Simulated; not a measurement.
Reactions of C₂H₆F₂OSi, SMILES `C[Si](F)(F)CO`.

Gas-phase electronic energies from the program, PBE0-D4/def2-TZVP geometries. CCSD(T)/CBS adds triple-zeta CCSD(T) − MP2 to the extrapolated MP2 energy (def2 sets, frozen cores). This one scheme is used for every species. DFT in def2-TZVPP. No spin–orbit coupling; open shells (•) take unrestricted orbitals. For Ge outer-core shells are correlated without core-valence functions, which leaves a few kJ/mol of doubt a bond. Scalar relativity is left out up to krypton. One conformer a species, not always the lowest.

```tsv
reaction	MP2/CBS(def2) (kcal/mol)	PBE-D4 (kcal/mol)	PBE0-D4 (kcal/mol)	ωB97M-V (kcal/mol)	CCSD(T)/CBS(def2) (kcal/mol)
`C[Si](F)(F)CO` + `[SH][GeH3]` → `OC[S][GeH3]` + `C[SiH](F)F`	6.2	7.0	7.7	8.6	7.1
`C[Si](F)(F)CO` + H₂ → `C[SiH](F)CO` + H–F	34.4	32.6	32.4	34.8	33.6
`C[Si](F)(F)CO` + H–F → `C[Si](F)(F)F` + CH₃OH	-40.5	-36.9	-38.4	-40.2	-40.4
`C[Si](F)(F)CO` → `[CH2]O`• + `C[Si](F)F`•	92.2	83.7	85.2	90.6	90.1
`C[Si](F)(F)CO` + `CNC=N` → `C/N=C/NC` + `OC[SiH](F)F`	18.7	18.1	18.5	19.2	18.7
`C[Si](F)(F)CO` → `[CH2]` (triplet) + `OC[SiH](F)F`	121.7	120.3	118.4	119.9	118.5
`C[Si](F)(F)CO` + `C[SiH](C)C` → `C[Si](C)(C)C[Si](C)(F)F` + H₂O	-35.4	-30.0	-31.3	-31.2	-32.9
`C[Si](F)(F)CO` + `[OH][AlH2]` → `C[Si](F)(F)[O][AlH2]` + CH₃OH	-38.0	-32.7	-35.4	-36.4	-37.8
`C[Si](F)(F)CO` + H₂ → `C[SiH](F)F` + CH₃OH	-6.2	-4.7	-6.1	-5.8	-6.8
`C[Si](F)(F)CO` → `[CH2]` (triplet) + `C[Si](O)(F)F`	59.5	64.4	60.3	60.4	58.3
```

Largest T1 diagnostic: 0.016, for `[CH2]O`•.

Wall-clock times of runs on species here (2 to 23 atoms): PBE-D4/def2-TZVPP single point (21 runs), 0.1 to 4.9 s each on 2 to 6 threads, plus one NVIDIA H100 GPU for one of the runs; CCSD(T)/def2-TZVPP single point (21 runs), 0.1 s to 11 min each on 2 to 6 threads, plus one NVIDIA H100 GPU for 2 of the runs. They ran on various AMD EPYC, Arm Neoverse and Intel Xeon processors (where recorded). Some hosts and some GPUs were shared, so the times are rough. The program was a development build.
